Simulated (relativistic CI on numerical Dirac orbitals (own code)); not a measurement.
## Level scheme of Db49+

Method of calculation: Dirac-Coulomb-Breit CI, orbitals from a KLI potential per configuration, model QED (radiative potential, 1s self-energy scaled to tabulated hydrogen-like ionisation energies), unscaled Slater integrals (own radial code, finite nucleus).

Configurations in the expansion (outside the closed core [Ar] 3d10): 4s2 4p6 4d10 4f10, 4s2 4p6 4d9 4f11, 4s2 4p6 4d8 4f12, 4s2 4p6 4d10 4f9 5s, 4s2 4p5 4d10 4f11, 4s2 4p6 4d10 4f8 5s2, 4s2 4p6 4d10 4f9 5p, 4s2 4p6 4d10 4f8 5s 5p, 4s2 4p6 4d9 4f10 5s, 4s2 4p4 4d10 4f12, 4s 4p6 4d10 4f11, 4s2 4p5 4d9 4f12, 4p6 4d10 4f12, 4s 4p6 4d9 4f12, 4p6 4d10 4f11 5s, 4p6 4d10 4f11 5p, 4p6 4d10 4f10 5s2. Levels of other configurations are missing.

The lowest level is 4s2 4p6 4d10 4f10 5I_8, with 51 % of that term; Hund's rules for 4s2 4p6 4d10 4f10 give 5I with J = 8, in agreement.

```tsv
No.	Configuration	Term	J	E (cm⁻¹)	%	Next component (%)
1	4s2 4p6 4d10 4f10	5I	8	0	51	38 3K
2	4s2 4p6 4d10 4f10	3G	5	59101	47	17 5F
3	4s2 4p6 4d10 4f10	3D	2	67597	29	23 3P
4	4s2 4p6 4d10 4f10	3H	6	100726	48	25 5G
5	4s2 4p6 4d10 4f10	3F	4	115342	50	17 5F
6	4s2 4p6 4d10 4f10	3F	4	122848	37	25 1G
7	4s2 4p6 4d10 4f10	1D	2	170496	28	22 3P
8	4s2 4p6 4d10 4f10	5I	7	205043	74	23 3K
9	4s2 4p6 4d10 4f10	5I	8	238112	38	24 1L
10	4s2 4p6 4d10 4f10	3P	0	260092	55	25 1S
11	4s2 4p6 4d10 4f10	5F	5	260869	37	25 3H
12	4s2 4p6 4d10 4f10	3G	4	263571	38	26 5F
13	4s2 4p6 4d10 4f10	5G	6	269257	41	30 3H
14	4s2 4p6 4d10 4f10	5F	3	274963	41	31 3D
15	4s2 4p6 4d10 4f10	3D	1	275341	53	25 5F
16	4s2 4p6 4d10 4f10	3L	9	277274	79	21 3M
17	4s2 4p6 4d10 4f10	5S	2	277738	36	30 3F
18	4s2 4p6 4d10 4f10	5G	5	295981	48	22 5F
19	4s2 4p6 4d10 4f10	3I	7	299055	50	20 3K
20	4s2 4p6 4d10 4f10	3M	10	307234	83	17 1N
21	4s2 4p6 4d10 4f10	5D	4	310169	31	19 1G
22	4s2 4p6 4d10 4f10	3F	3	310181	44	27 5G
23	4s2 4p6 4d10 4f10	1I	6	326902	32	29 3H
24	4s2 4p6 4d10 4f10	3G	5	332585	29	24 3H
25	4s2 4p6 4d10 4f10	5D	3	340729	41	35 3F
26	4s2 4p6 4d10 4f10	3H	4	344283	35	31 1G
27	4s2 4p6 4d10 4f10	3H	6	345430	27	25 3I
28	4s2 4p6 4d10 4f10	1D	2	346125	31	20 3P
29	4s2 4p6 4d10 4f10	1L	8	356789	40	38 3K
30	4s2 4p6 4d10 4f10	1K	7	375994	37	32 3K
```

Energies count from the lowest computed level.

The mean weight of the leading LS term, summed over parents, in these 30 levels is 44 %, and that of the leading jj configuration (from the same eigenvectors) 95 %, so jj coupling describes them better and the LS labels are nominal.

At this charge energies of transitions that change n are usually good to better than 1 %, and those within a shell (Δn = 0) to a few per cent.

LS names give the leading component of a level, which can be under half, so a name can repeat, a term be missing and a line seem to break the LS rules.

Cost: the run behind this needed 17 s on one thread (processor not recorded).
